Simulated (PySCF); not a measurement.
Ligands exchanged one at a time, Ga OCH3-H. Gas-phase values, no solvent. One relaxed conformer stands for each flexible species; it need not be the lowest. Strings in code marks are SMILES.

The S1 excitation (TDA) from two functionals at the same geometries (B3LYP-D3(BJ)/def2-SVP), both in PySCF: PBE-D3(BJ)/def2-TZVP and ωB97X-D3(BJ)/def2-TZVP. Excitations are Tamm–Dancoff values on a coarser integration grid. The basis has no diffuse functions, so Rydberg states are missing or too high.

| species | PBE-D3(BJ)/def2-TZVP (eV) | ωB97X-D3(BJ)/def2-TZVP (eV) |
|---|---|---|
| 0 of 3 OCH3 replaced by H (`C[O][Ga]([O]C)[O]C`) | 4.62 | 6.19 |
| 1 of 3 OCH3 replaced by H (`C[O][GaH][O]C` (C–O–Ga–O torsion 0°, O–Ga–O–C torsion -180°)) | 5.20 | 6.58 |
| 2 of 3 OCH3 replaced by H (`C[O][GaH2]`) | 4.61 | 5.75 |

Over these rows, drawn at random from the members with no instability flagged (it was tested for open shells, ions and some series alone), PBE minus ωB97X-D3(BJ): mean -1.37 eV, from -1.58 eV to -1.14 eV.
